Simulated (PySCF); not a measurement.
A species of formula C10H13N has this rotational fingerprint, computed with PBE0-D3(BJ)/def2-SVP geometry optimisation, gas phase in PySCF:

```
Rotational constants : A = 1811, B = 1083, C = 696.6 MHz
Dipole components    : |μa| = 2.00 D, |μb| = 0.21 D, |μc| = 0.20 D
Inertial defect      : -20.35 u·Å²
κ                    : -0.31
```

**Question.** Which structure is it? (One computed conformer of each.)
A. `[N:1]#[C:2][CH2:3][C@@H:4]1[CH2:5][C@H:6]2[CH:7]=[CH:8][C@@H:9]1[CH2:10][CH2:11]2` with C2–C3–C4–C5 48°
B. `[CH2:1]=[CH:2][c:3]1[cH:4][cH:5][c:6]([N:7]([CH3:8])[CH3:9])[cH:10][cH:11]1` with C1–C2–C3–C4 179°
C. `[CH3:1][N:2]1[CH2:3][CH2:4][CH2:5][c:6]2[cH:7][cH:8][cH:9][cH:10][c:11]21` with C1–N2–C3–C4 159°, N2–C3–C4–C5 59°, C3–C4–C5–C6 -48°, C4–C5–C6–C7 -160°

**Answer.** C. It is CN1CCCc2ccccc21, an asymmetric top, point group C1. The candidates at the same level (rigid rotor, commonest isotopes):

```json
{"SMILES": "CN1CCCc2ccccc21", "A (MHz)": "1811", "B (MHz)": "1083", "C (MHz)": "696.6", "μa (D)": "2.00", "μb (D)": "0.21", "μc (D)": "0.20", "Δ (u·Å²)": "-20.35", "point group": "C1", "rotor": "asymmetric top"}
{"SMILES": "C=Cc1ccc(N(C)C)cc1", "A (MHz)": "3230", "B (MHz)": "577.2", "C (MHz)": "492.8", "μa (D)": "3.02", "μb (D)": "0.11", "μc (D)": "0.06", "Δ (u·Å²)": "-6.53", "point group": "near Cs", "rotor": "near-prolate asymmetric top"}
{"SMILES": "N#CC[C@@H]1C[C@H]2C=C[C@@H]1CC2", "A (MHz)": "2059", "B (MHz)": "960.0", "C (MHz)": "898.3", "μa (D)": "2.08", "μb (D)": "2.77", "μc (D)": "0.22", "Δ (u·Å²)": "-209.32", "point group": "C1", "rotor": "asymmetric top"}
```

`C=Cc1ccc(N(C)C)cc1` has A 78 % too high; `N#CC[C@@H]1C[C@H]2C=C[C@@H]1CC2` has C 29 % too high. No structure here is proved a minimum.

Run times: 3 timed runs behind this (PBE0-D3(BJ)/def2-SVP geometry optimisation; inputs of 24 atoms) took 2.7 to 6.8 min of wall time each, on 1 to 2 threads of AMD EPYC or Arm Neoverse V2 (where recorded). Some hosts were shared with other jobs.
